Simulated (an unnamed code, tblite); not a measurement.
Removing and adding an electron: Cu(IH)(OH) (C3H5CuN2O). Charge 0, multiplicity 1. Geometry: r2SCAN-D4/def2-SVP. The unnamed code, gas phase; energy differences of separate SCF runs; the oxidised species was run as a doublet alone; the reduced species was run as a doublet alone.

```csv
atom,x (Å),y (Å),z (Å)
Cu1,-1.354,-0.627,-1.545
C2,-0.166,-0.092,-0.250
N3,1.189,0.069,-0.346
C4,1.770,0.484,0.838
C5,0.751,0.599,1.737
N6,-0.399,0.245,1.055
H7,1.689,-0.107,-1.210
H8,2.837,0.662,0.946
H9,0.754,0.897,2.782
H10,-1.331,0.228,1.452
O11,-2.410,-1.152,-2.871
H12,-3.331,-1.206,-2.587
```

The xTB rows come from tblite. Correlated methods freeze 15 core orbitals. The rows differ in basis, and correlated rows in double-zeta sets carry the largest basis error. In CCSD on the charge 1 doublet the largest single amplitude is 0.38, so its Hartree–Fock determinant may place the open shell otherwise than the density functionals do.

Task: Estimate orbital energies and vertical ionisation energies and electron affinities at: GFN1-xTB; GFN2-xTB; HF/def2-SVP; PBE-D4/def2-TZVP; PBE-D4/def2-TZVPD; PBE0-D4/def2-TZVP; PBE0-D4/def2-TZVPD; r2SCAN0-D4/def2-TZVP; r2SCAN0-D4/def2-TZVPD; MP2/def2-SVP; CCSD/def2-SVP; CCSD(T)/def2-SVP.

Result: 
```tsv
level	−HOMO (eV)	vertical IE (eV)	−LUMO (eV)	vertical EA (eV)	HOMO–LUMO gap (eV)	IE − EA (eV)	remarks
GFN1-xTB	9.66	12.58	7.40	4.27	2.27	8.31	–
GFN2-xTB	8.54	12.23	6.54	3.26	2.00	8.97	–
HF/def2-SVP	–	5.91	–	–	–	–	test for broken spin undecided (singlet)
PBE-D4/def2-TZVP	4.15	7.32	1.22	–	2.93	–	–
PBE-D4/def2-TZVPD	4.32	–	1.35	-0.40	2.97	–	HOMO above zero (-1 doublet)
PBE0-D4/def2-TZVP	5.49	7.41	0.32	–	5.17	–	–
PBE0-D4/def2-TZVPD	5.63	–	0.46	-0.55	5.17	–	HOMO above zero (-1 doublet)
r2SCAN0-D4/def2-TZVP	5.68	7.39	0.24	–	5.44	–	–
r2SCAN0-D4/def2-TZVPD	5.79	–	0.36	-0.63	5.43	–	HOMO above zero (-1 doublet)
MP2/def2-SVP	–	7.57	–	–	–	–	test for broken spin undecided (singlet)
CCSD/def2-SVP	–	6.98	–	–	–	–	test for broken spin undecided (singlet)
CCSD(T)/def2-SVP	–	7.05	–	–	–	–	test for broken spin undecided (singlet)
```

   A HOMO above zero means that the electron is unbound at that level or that self-interaction error raises the level; the energy of removing that electron tells which. Raw xTB energy differences between charge states are shifted by several eV; the methods need an empirical correction for them. A negative affinity means that the extra electron isn't bound; its size then hangs on the basis.

Time and hardware: 20 timed runs behind this (inputs of 12 atoms), on Intel Xeon Platinum 8223CL. Among them: PBE-D4/def2-TZVP single point in the unnamed code (2 runs), 3.2 to 5.5 s each on 4 threads; PBE-D4/def2-TZVPD single point in the unnamed code (2 runs), 4.7 to 18 s each on 4 threads; r2SCAN0-D4/def2-TZVP single point in the unnamed code (2 runs), 6 to 32 s each on 4 threads; PBE0-D4/def2-TZVPD single point in the unnamed code (2 runs), 6.5 to 49 s each on 4 threads; r2SCAN0-D4/def2-TZVPD single point in the unnamed code (2 runs), 9.5 to 46 s each on 4 threads. Each time covers all that its run computed. The hosts were shared with other jobs. The unnamed code was a development build.
